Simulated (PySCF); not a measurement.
C3H5BFNO. Atoms are numbered in the order given.

```xyz
12

C     -0.5131     2.9409     0.0000
N      0.2733     1.7354     0.0000
C     -0.3234     0.6034     0.0000
B      0.5111    -0.7186     0.0000
F      1.8326    -0.7064     0.0000
C     -0.2233    -2.1513     0.0000
O     -1.4361    -2.2335     0.0000
H     -1.6086     2.7707     0.0000
H     -0.2376     3.5468    -0.8804
H     -0.2376     3.5468     0.8804
H     -1.4324     0.5359     0.0000
H      0.4014    -3.0885     0.0000
```

Coordinates come from a B3LYP-D3(BJ)/def2-SVP optimisation. The structure was generated by enumeration; whether it is a known compound was not checked. Other conformers were not sampled.

These are PBE/def2-TZVP (PySCF) values and carry that method's errors.

ESP charges are fitted to the potential on shells at 1.4 to 2.0 van der Waals radii. Atomic charges (e):

```csv
atom,ESP fit,Löwdin,meta-Löwdin,Mulliken,IAO
C1,-0.20,-0.33,-0.25,-0.25,-0.32
N2,…,0.16,-0.16,-0.10,-0.18
C3,0.34,-0.16,-0.10,-0.15,-0.15
B4,…,-0.63,0.37,0.31,0.46
F5,…,0.39,-0.23,-0.17,-0.25
C6,…,-0.22,0.15,0.03,0.10
O7,-0.44,0.17,-0.33,-0.20,-0.33
H8,0.07,0.10,0.09,0.09,0.12
H9,0.13,0.13,0.14,0.14,0.17
H10,0.13,0.13,0.14,0.14,0.17
H11,-0.01,0.14,0.09,0.09,0.12
H12,…,0.12,0.07,0.07,0.10
```

Task: Fill in the missing entries. (An estimate is asked for; the answer gives what the named calculation found.)

Result: 
- N2, ESP fit: -0.36
- B4, ESP fit: 0.11
- F5, ESP fit: -0.20
- C6, ESP fit: 0.44
- H12, ESP fit: -0.02

Computed Mayer and Wiberg (Löwdin basis) orders of the bonds:
| bond | Mayer | Wiberg |
|---|---|---|
| C1–N2 | 0.99 | 1.42 |
| N2–C3 | 1.76 | 2.16 |
| C3–B4 | 1.03 | 1.20 |
| B4–F5 | 1.31 | 2.11 |
| B4–C6 | 0.92 | 1.13 |
| C6–O7 | 2.03 | 2.72 |
| C1–H8 | 0.95 | 0.91 |
| C1–H9 | 0.94 | 0.90 |
| C1–H10 | 0.94 | 0.90 |
| C3–H11 | 0.90 | 0.81 |
| C6–H12 | 0.88 | 0.85 |
